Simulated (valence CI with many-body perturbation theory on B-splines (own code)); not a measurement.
# E1 line list for Db¹⁰⁰⁺

Level of theory: configuration interaction combined with many-body perturbation theory (CI+MBPT): three valence electrons over a frozen Dirac-Fock core [He], radial functions for each j: 11 s, 11 p, 10 d, 8 f, 5 g, 2 h, with the one-electron correlation potential Σ1 (screened to all orders), the two-electron term Σ2, the three-electron term Σ3, Breit, model QED; selected single and double excitations, second order for the rest, scaled by the run's own slope (own B-spline code, finite nucleus).

The last digits are not significant, and no measured levels were compared; by estimate large intervals hold to a few tenths of a per cent, small ones and those within an open d or f shell to about a per cent.

Lines 101 to 150 of 586 in falling wavelength, among levels below 40116 eV, chosen from the strongest by gf and those to the six lowest levels. Wavelengths and rates use the calculated energies. Electric multipoles are in the length gauge with retardation, E1 and E2 with the static RPA response of the core. Weak lines are less certain than strong ones. Lines between different terms over intervals too small for the method are left out, as are lines whose strength nearly cancels.

Levels are named by their leading jj configuration (3d3/2^4 stands for four electrons in 3d with j = 3/2), which in mixed levels can hold well under half, so a name can repeat and another be missing. Letters in brackets count levels of one name in rising energy.

```
λ vac (nm)                          Upper                          Lower   A (s⁻¹)  log gf  Branch %
    0.5185  (2p1/2 2p3/2 3d3/2) J=5/2 [b]  (2p1/2 2p3/2 3p1/2) J=3/2 [b]  2.60e+13   -0.20       0.2
    0.5184     (2s 2p1/2 3d3/2) J=3/2 [b]     (2s 2p1/2 3p1/2) J=1/2 [b]  2.39e+13   -0.41       0.2
    0.5173  (2p1/2 2p3/2 3d3/2) J=3/2 [b]  (2p1/2 2p3/2 3p1/2) J=3/2 [b]  2.51e+13   -0.40       0.2
    0.5170         (2s 2p1/2 3d3/2) J=1/2     (2s 2p1/2 3p1/2) J=1/2 [b]  3.29e+13   -0.58       0.3
    0.5133  (2p1/2 2p3/2 3d3/2) J=1/2 [b]  (2p1/2 2p3/2 3p1/2) J=3/2 [b]  2.94e+13   -0.63       0.3
    0.5070     (2s 2p3/2 3d3/2) J=5/2 [a]     (2s 2p3/2 3p1/2) J=3/2 [a]  2.05e+13   -0.32       0.3
    0.5062     (2s 2p3/2 3d3/2) J=3/2 [b]         (2s 2p3/2 3p1/2) J=1/2  2.12e+13   -0.49       0.2
    0.5057     (2s 2p3/2 3d3/2) J=5/2 [a]         (2s 2p3/2 3p1/2) J=5/2  2.36e+13   -0.27       0.3
    0.5053     (2s 2p3/2 3d3/2) J=3/2 [b]     (2s 2p3/2 3p1/2) J=3/2 [b]  1.89e+13   -0.54       0.2
    0.5049             (2s^2 3d3/2) J=3/2             (2s^2 3p1/2) J=1/2  4.30e+13   -0.18       0.5
    0.5045     (2s 2p3/2 3d3/2) J=5/2 [b]     (2s 2p3/2 3p1/2) J=3/2 [b]  4.44e+13    0.01       0.5
    0.5045     (2s 2p3/2 3d3/2) J=3/2 [a]     (2s 2p3/2 3p1/2) J=3/2 [a]  3.56e+13   -0.26       0.4
    0.5044          (2p1/2^2 3d3/2) J=3/2          (2p1/2^2 3p1/2) J=1/2  4.49e+13   -0.16       3.3
    0.5038         (2s 2p3/2 3d3/2) J=7/2         (2s 2p3/2 3p1/2) J=5/2  4.41e+13    0.13       0.6
    0.5032  (2p1/2 2p3/2 3d3/2) J=5/2 [a]      (2p1/2 2p3/2 3p1/2) J=5/2  1.17e+13   -0.57       0.9
    0.5027  (2p1/2 2p3/2 3p3/2) J=3/2 [a]     (2p1/2 2p3/2 3s) J=3/2 [b]  3.66e+13   -0.26       2.3
    0.5022     (2s 2p1/2 3d3/2) J=3/2 [a]     (2s 2p1/2 3p1/2) J=1/2 [a]  4.28e+13   -0.19       1.8
    0.5020  (2p1/2 2p3/2 3d3/2) J=3/2 [a]      (2p1/2 2p3/2 3p1/2) J=1/2  1.57e+13   -0.62       0.5
    0.5019     (2s 2p1/2 3p3/2) J=3/2 [b]        (2s 2p1/2 3s) J=1/2 [b]  3.34e+13   -0.30       3.0
    0.5018     (2s 2p3/2 3d3/2) J=1/2 [b]         (2s 2p3/2 3p1/2) J=1/2  3.47e+13   -0.58       0.4
    0.5017     (2s 2p3/2 3d3/2) J=1/2 [a]     (2s 2p3/2 3p1/2) J=3/2 [a]  4.60e+13   -0.46       0.6
    0.5015  (2p1/2 2p3/2 3d3/2) J=5/2 [a]  (2p1/2 2p3/2 3p1/2) J=3/2 [a]  3.13e+13   -0.15       2.3
    0.5013  (2p1/2 2p3/2 3p3/2) J=1/2 [a]         (2p1/2 2p3/2 3s) J=1/2  3.83e+13   -0.54       2.2
    0.5012         (2s 2p1/2 3d3/2) J=5/2         (2s 2p1/2 3p1/2) J=3/2  4.51e+13    0.01       3.5
    0.5009         (2s 2p1/2 3p3/2) J=1/2        (2s 2p1/2 3s) J=1/2 [b]  5.00e+13   -0.42       2.7
    0.5008     (2s 2p3/2 3p3/2) J=3/2 [a]        (2s 2p3/2 3s) J=3/2 [a]  5.02e+13   -0.12       4.2
    0.5007  (2p1/2 2p3/2 3p3/2) J=3/2 [a]         (2p1/2 2p3/2 3s) J=1/2  1.29e+13   -0.71       0.8
    0.5007  (2p1/2 2p3/2 3d3/2) J=3/2 [a]  (2p1/2 2p3/2 3p1/2) J=3/2 [a]  1.52e+13   -0.64       0.5
    0.5004      (2p1/2 2p3/2 3d3/2) J=7/2      (2p1/2 2p3/2 3p1/2) J=5/2  4.58e+13    0.14       4.9
    0.4998      (2p1/2 2p3/2 3p3/2) J=7/2         (2p1/2 2p3/2 3s) J=5/2  6.39e+13    0.28       3.9
    0.4990  (2p1/2 2p3/2 3d3/2) J=1/2 [a]      (2p1/2 2p3/2 3p1/2) J=1/2  2.59e+13   -0.71       1.1
    0.4989  (2p1/2 2p3/2 3p3/2) J=5/2 [a]     (2p1/2 2p3/2 3s) J=3/2 [a]  6.28e+13    0.15       3.6
    0.4984     (2s 2p3/2 3p3/2) J=5/2 [b]        (2s 2p3/2 3s) J=3/2 [b]  5.96e+13    0.12       4.1
    0.4971     (2s 2p1/2 3d3/2) J=3/2 [b]         (2s 2p1/2 3p1/2) J=3/2  1.97e+13   -0.54       0.2
    0.4961  (2p1/2 2p3/2 3d3/2) J=5/2 [b]      (2p1/2 2p3/2 3p1/2) J=5/2  1.31e+13   -0.54       0.1
    0.4958          (2p1/2^2 3p3/2) J=3/2             (2p1/2^2 3s) J=1/2  6.38e+13   -0.03       4.7
    0.4948     (2s 2p3/2 3p3/2) J=5/2 [a]        (2s 2p3/2 3s) J=3/2 [a]  2.77e+13   -0.22       2.6
    0.4947         (2s 2p3/2 3p3/2) J=7/2            (2s 2p3/2 3s) J=5/2  6.67e+13    0.29      67.8
    0.4933  (2p1/2 2p3/2 3p3/2) J=3/2 [b]     (2p1/2 2p3/2 3s) J=3/2 [b]  1.35e+13   -0.71       0.8
    0.4928     (2s 2p3/2 3p3/2) J=1/2 [a]        (2s 2p3/2 3s) J=3/2 [a]  5.52e+13   -0.40       2.8
    0.4925  (2p1/2 2p3/2 3p3/2) J=5/2 [b]     (2p1/2 2p3/2 3s) J=3/2 [b]  3.26e+13   -0.15       1.9
    0.4921     (2s 2p3/2 3p3/2) J=3/2 [b]        (2s 2p3/2 3s) J=3/2 [b]  3.06e+13   -0.35       2.3
    0.4915  (2p1/2 2p3/2 3p3/2) J=3/2 [b]         (2p1/2 2p3/2 3s) J=1/2  2.35e+13   -0.47       1.3
    0.4913     (2s 2p1/2 3p3/2) J=3/2 [a]        (2s 2p1/2 3s) J=1/2 [a]  6.18e+13   -0.05      12.0
    0.4910             (2s^2 3p3/2) J=3/2                (2s^2 3s) J=1/2  6.82e+13   -0.01      54.1
    0.4909         (2s 2p1/2 3p3/2) J=5/2            (2s 2p1/2 3s) J=3/2  6.80e+13    0.17      60.6
    0.4908     (2s 2p3/2 3p3/2) J=3/2 [a]            (2s 2p3/2 3s) J=5/2  1.37e+13   -0.70       1.1
    0.4898  (2p1/2 2p3/2 3p3/2) J=5/2 [b]         (2p1/2 2p3/2 3s) J=5/2  3.36e+13   -0.14       2.0
    0.4887     (2s 2p1/2 3p3/2) J=3/2 [b]            (2s 2p1/2 3s) J=3/2  3.09e+13   -0.35       2.8
    0.4884     (2s 2p3/2 3p3/2) J=3/2 [b]            (2s 2p3/2 3s) J=1/2  3.82e+13   -0.26       2.8
```

How does gf follow from A for the line at 0.5020 nm?

gf = 1.4992 × (2J+1)_upper × A / σ², with σ = 19919236 cm⁻¹ and 2J+1 = 4: gf = 0.238.

Cost: the calculation behind this needed 70 s of wall time on one thread of AMD EPYC 7R43 (Zen 3). The host was shared with other jobs.
